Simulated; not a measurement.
C3H6BFO, SMILES B(C=C)(CO)F.

Geometry optimised at ωB97X-D3(BJ)/def2-SVP. This is a generated structure with no PubChem entry under its InChIKey; it may be hypothetical. One conformer was computed; it need not be the lowest.

Two levels are set side by side: PBE/def2-SVPD and PBE0/def2-SVPD. Energy differences of separate SCF runs at the same geometry; the states with an electron removed or added have multiplicity 2 and 2. Differences are taken from unrounded values.

```tsv
quantity	PBE0
vertical ionisation energy (eV)	9.95
vertical singlet–triplet gap (eV)	3.67
```

What does PBE give, and how far is it from PBE0? (The exact figures need the calculation; the answer reports its results.)


```csv
quantity,PBE,PBE minus PBE0
vertical ionisation energy (eV),9.46,-0.49
vertical singlet–triplet gap (eV),3.70,0.02
```
